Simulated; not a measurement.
The numbers below are computed, except where a source is named.
Kinetic energies: the exact non-interacting value of the Kohn-Sham orbitals and orbital-free approximations, as 100 (|E| - |E exact|)/|E exact|, negative where the magnitude is too small. Species: Mg2+ [Ne]; Au+ [Xe] 4f14 5d10; K [Ar] 4s1; Mt4+ [Rn] 5f14 6d5. Level of theory: non-relativistic Kohn-Sham, PBE, spin-polarised, spherical densities, point nucleus (a radial shooting solver on a logarithmic mesh with Libxc functionals). Every spin shell is full or empty, so the densities are truly spherical. Functionals are evaluated on that one density, not self-consistently.

functional          Mg2+      Au+        K     Mt4+
exact (hartree)  198.777  17864.5  599.071  38379.8
Thomas-Fermi       -7.91    -4.65    -6.99    -4.17
TF + vW           +58.72   +30.91   +50.53   +27.73
TF + vW/9          -0.50    -0.69    -0.60    -0.62
TF + vW/5          +5.42    +2.47    +4.52    +2.21
LC94               +0.10    +0.01    +0.13    +0.04
APBEK              +0.23    +0.04    +0.25    +0.06
revAPBEK           +0.66    +0.17    +0.57    +0.17
Thakkar            -0.01    -0.79    -0.14    -0.85
Pearson            -1.98    -0.85    -1.40    -0.74
DePristo-Kress     0.00    -0.21    +0.06    -0.20
Ernzerhof          +0.34    -0.48    -0.05    -0.44

Timing: 4 timed runs behind this needed 0.17 to 0.5 s of wall time each, on one thread of Arm Neoverse N1. The hosts were shared with other jobs, which can slow a run.
